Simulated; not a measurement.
The numbers below are computed, except where a source is named.
Pa61+, 30 electrons, occupied as [Ar] 3d10 4s2.

Code: a radial shooting solver on a logarithmic mesh with Libxc functionals. Model: Dirac Kohn-Sham, PBE, spin-unpolarised, spherical densities, finite nucleus; Fermi nuclear charge, rms radius 5.6995 fm.

Energy parts (eV):
| part | energy |
|---|---|
| total | -656228.31 |
| kinetic | 813586.82 |
| electron-nucleus | -1565651.56 |
| Hartree | 104627.34 |
| exchange-correlation | -8790.91 |

Orbitals (lengths in bohr, moments of r in powers of bohr):
[
 {"orbital": "1s1/2", "occ.": "2", "eigenvalue (eV)": "-116406.1", "<r^2>": "0.0002702", "<1/r>": "120.1", "<r>": "0.01388"},
 {"orbital": "2s1/2", "occ.": "2", "eigenvalue (eV)": "-24648.19", "<r^2>": "0.003969", "<1/r>": "30.38", "<r>": "0.05738"},
 {"orbital": "2p1/2", "occ.": "2", "eigenvalue (eV)": "-23932.78", "<r^2>": "0.002736", "<1/r>": "30.35", "<r>": "0.04649"},
 {"orbital": "2p3/2", "occ.": "4", "eigenvalue (eV)": "-20288.58", "<r^2>": "0.003890", "<1/r>": "22.56", "<r>": "0.05651"},
 {"orbital": "3s1/2", "occ.": "2", "eigenvalue (eV)": "-8766.736", "<r^2>": "0.02479", "<1/r>": "11.30", "<r>": "0.1468"},
 {"orbital": "3p1/2", "occ.": "2", "eigenvalue (eV)": "-8448.592", "<r^2>": "0.02218", "<1/r>": "11.21", "<r>": "0.1377"},
 {"orbital": "3p3/2", "occ.": "4", "eigenvalue (eV)": "-7572.943", "<r^2>": "0.02767", "<1/r>": "9.157", "<r>": "0.1544"},
 {"orbital": "3d3/2", "occ.": "4", "eigenvalue (eV)": "-7079.390", "<r^2>": "0.02058", "<1/r>": "9.032", "<r>": "0.1328"},
 {"orbital": "3d5/2", "occ.": "6", "eigenvalue (eV)": "-6897.124", "<r^2>": "0.02202", "<1/r>": "8.613", "<r>": "0.1378"},
 {"orbital": "4s1/2", "occ.": "2", "eigenvalue (eV)": "-4353.116", "<r^2>": "0.09456", "<1/r>": "5.519", "<r>": "0.2895"}
]

The highest occupied level is 4s1/2 at -4353.1 eV. The electron density at the nucleus is 5.731e+06 e/bohr^3. Summed over all electrons, <r^2> = 0.6377 bohr^2, which gives a Langevin (diamagnetic) susceptibility term of -0.505 x 10^-6 cm^3/mol. The density falls to 0.001 e/bohr^3 at r = 0.71 bohr. For comparison, the ionisation energy in NIST's Atomic Spectra Database is 4370 eV (theoretical). In exact Kohn-Sham theory the highest level is minus the ionisation energy, but local and semilocal functionals leave it too shallow, through self-interaction and a potential that decays too fast; potentials with the right tail come closer.

Cost: the run behind this needed 0.08 s of wall time on one thread (processor not recorded).
